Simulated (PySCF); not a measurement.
In(H)(Cl)2(NH3) (Cl2H4InN), SMILES N.[Cl][InH][Cl] (of its parts, which are bonded in the computed structure), neutral, multiplicity 1.

Coordinates come from a B3LYP-D3(BJ)/def2-SVP optimisation. The structure was generated by enumeration; whether it is a known compound was not checked. The def2 effective core potentials stand for the cores of In; spin–orbit coupling is left out.

These are TDDFT-PBE/def2-SVPD run with PySCF values and carry that method's errors.

Vertical excitations. The molecule is in vacuum. State labels are in the subgroup Cs.

Computed UV-visible absorptions:
```csv
state,symmetry,energy (eV),λ (nm),f,main pairs
S1,A",5.13,242,0.028,HOMO→LUMO 96 %
S2,A",5.22,238,0.001,HOMO−2→LUMO 99 %
S3,A',5.22,238,0.042,HOMO−1→LUMO 94 %
S4,A',5.35,232,0.036,HOMO−3→LUMO 98 %
S5,A",5.57,223,0.000,HOMO→LUMO+1 97 %
S6,A',5.61,221,0.007,HOMO−1→LUMO+1 97 %
S7,A",5.80,214,0.003,HOMO−2→LUMO+1 92 %
S8,A',5.91,210,0.043,HOMO−3→LUMO+1 95 %
S9,A",6.53,190,0.039,"HOMO−5→LUMO 50 %, HOMO−1→LUMO+3 41 %"
S10,A",6.55,189,0.007,HOMO→LUMO+2 99 %
T1,A',4.76,260,0,HOMO−1→LUMO 97 %
T2,A",4.82,257,0,HOMO→LUMO 99 %
T3,A",4.99,248,0,HOMO−2→LUMO 99 %
T4,A',5.09,244,0,HOMO−3→LUMO 99 %
```
Triplets are in the Tamm–Dancoff approximation, which puts them higher than full response would, so one can lie above its singlet here.
